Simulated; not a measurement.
Bh+, 106 electrons, occupied as [Rn] 5f14 6d4 7s2.

Method: scalar-relativistic Kohn-Sham, LDA (Slater exchange, VWN5 correlation), spin-polarised, spherical densities, point nucleus; open shells are filled with parallel spins first (spin-orbit coupling, left out, can overturn this in heavy ions); hard spherical wall at 12 bohr; computed with a radial shooting solver on a logarithmic mesh with Libxc functionals.

Energy parts (eV):
| part | energy |
|---|---|
| total | -1130604.89 |
| kinetic | 1458627.35 |
| electron-nucleus | -2980089.17 |
| Hartree | 407363.39 |
| exchange-correlation | -16506.46 |

Orbitals (lengths in bohr, moments of r in powers of bohr; <r^-3> diverges for s and p1/2; r(90%) holds 90 % of the orbital's charge):
orbital  occ.  eigenvalue (eV)   <r^-3>      <r>  r(90%)      <r^2>
1s up       1        -170678.8        -  0.01063  0.0201  0.0001634
1s down     1        -170678.8        -  0.01063  0.0201  0.0001634
2s up       1        -33990.51        -  0.04465  0.0705   0.002394
2s down     1        -33990.42        -  0.04465  0.0705   0.002394
2p up       3        -26210.21    93400  0.04413  0.0725   0.002398
2p down     3        -26210.13    93400  0.04413  0.0725   0.002398
3s up       1        -8988.685        -   0.1162   0.171    0.01551
3s down     1        -8988.643        -   0.1162   0.171    0.01551
3p up       3        -6901.735    24100   0.1247   0.187    0.01809
3p down     3        -6901.692    24100   0.1247   0.187    0.01809
3d up       5        -5536.718     2256   0.1146   0.177    0.01534
3d down     5        -5536.651     2256   0.1146   0.177    0.01534
4s up       1        -2500.364        -   0.2484   0.355    0.06964
4s down     1        -2500.283        -   0.2484   0.355    0.06964
4p up       3        -1825.158     6846   0.2760   0.398    0.08644
4p down     3        -1825.079     6846   0.2759   0.397    0.08644
4d up       5        -1305.443    600.0   0.2848   0.419    0.09319
4d down     5        -1305.353    600.0   0.2848   0.419    0.09318
4f up       7        -804.0102    140.3   0.2721   0.415    0.08554
4f down     7        -803.9260    140.3   0.2721   0.415    0.08553
5s up       1        -621.3378        -   0.4949   0.696     0.2739
5s down     1        -621.1634        -   0.4949   0.696     0.2739
5p up       3        -399.6571     1888   0.5695   0.807     0.3641
5p down     3        -399.4923     1888   0.5695   0.807     0.3641
5d up       5        -214.9033    142.6   0.6493   0.939     0.4781
5d down     5        -214.7150    142.7   0.6490   0.938     0.4775
5f up       7         -45.9070    21.49   0.8326    1.28     0.8193
5f down     7         -45.4391    21.68   0.8275    1.27     0.8074
6s up       1        -108.5333        -    1.050    1.48      1.229
6s down     1        -107.6350        -    1.045    1.48      1.218
6p up       3         -54.0405    323.8    1.330    1.91      1.986
6p down     3         -52.4225    331.5    1.321    1.90      1.960
6d up       4         -14.0407    12.00    2.031    3.09      4.782
6d down     0         -11.9887    11.82    2.077    3.20      5.059
6f up       0          -0.1039  0.04768    6.560    9.17      46.85
6f down     0           0.0291  0.02936    6.788    9.30      49.67
7s up       1         -15.9748        -    2.643    3.80      7.821
7s down     1         -14.2808        -    2.729    3.96      8.368
7p up       0          -7.5070    32.58    3.740    5.44      15.74
7p down     0          -6.6996    26.64    3.945    5.76      17.51
7d up       0          -1.9428    1.169    6.139    8.67      41.46
7d down     0          -1.7613    1.162    6.303    8.82      43.58

The highest occupied level is 6d up at -14.041 eV. The pressure on the wall is 0.00000723 GPa.

Timing: the calculation behind this took 0.45 s of wall time on one thread (processor not recorded).
